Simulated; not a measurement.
Reactions of CH$_{3}$AlClI (`[CH3][Al]([Cl])[I]`).

Program: an electronic-structure code. Geometries: PBE0-D4/def2-TZVP. ΔE: electronic, gas phase. CCSD(T)/CBS adds triple-zeta CCSD(T) − MP2 to the extrapolated MP2 energy (def2 sets, frozen cores). This one scheme is used for every species. Functionals use def2-TZVPP. Elements past krypton have def2 core potentials. For Br, I outer-core shells are correlated without core-valence functions, which leaves a few kJ/mol of doubt a bond. Scalar relativity is left out up to krypton. Each species was taken in one conformer, which may not be the lowest.

| reaction | HF/CBS(def2) (kJ/mol) | PBE-D4 (kJ/mol) | CCSD(T)/CBS(def2) (kJ/mol) |
| --- | --- | --- | --- |
| `[CH3][Al]([Cl])[I]` + H₂S → `[CH3][Al]([SH])[Cl]` + HI | 44 | 33 | 40 |
| `[CH3][Al]([Cl])[I]` + HCl → `[Cl][Al]([Cl])[I]` + CH₄ | -164 | -145 | -152 |
| `[CH3][Al]([Cl])[I]` + HBr → `[CH3][Al]([Cl])[Br]` + HI | -14 | -8 | -8 |
| `[CH3][Al]([Cl])[I]` + H–F → `[CH3][Al]([F])[I]` + HCl | -27 | -18 | -18 |
| `[CH3][Al]([Cl])[I]` + CH₃OH → `[CH3][Al]([I])[CH2]O` + HCl | 209 | 176 | 188 |
| `[CH3][Al]([Cl])[I]` + H₂ → `[CH3][AlH][I]` + HCl | 136 | 146 | 150 |
| `[CH3][Al]([Cl])[I]` + HCl → `[CH3][Al]([Cl])[Cl]` + HI | -15 | -9 | -7 |
| `[CH3][Al]([Cl])[I]` + CH₃SH → `C[S][Al]([CH3])[Cl]` + HI | 56 | 37 | 45 |
| `[CH3][Al]([Cl])[I]` + HI → `[CH3][Al]([I])[I]` + HCl | 14 | 7 | 5 |
| `[CH3][Al]([Cl])[I]` + H₂ → `[CH3][AlH][Cl]` + HI | 123 | 137 | 143 |

Largest T1 diagnostic: 0.010, for `C[S][Al]([CH3])[Cl]`.

Wall-clock times of runs on species here (2 to 11 atoms): PBE-D4/def2-TZVPP single point (20 runs), 0.1 to 4.3 s each; PBE0-D4/def2-TZVP vibrational analysis (19 runs), 0.15 s to 3.4 min each. They ran on 2 to 4 threads of various AMD EPYC, Arm Neoverse and Intel Xeon processors (where recorded). Some hosts were shared, so the times are rough. The program was a development build.
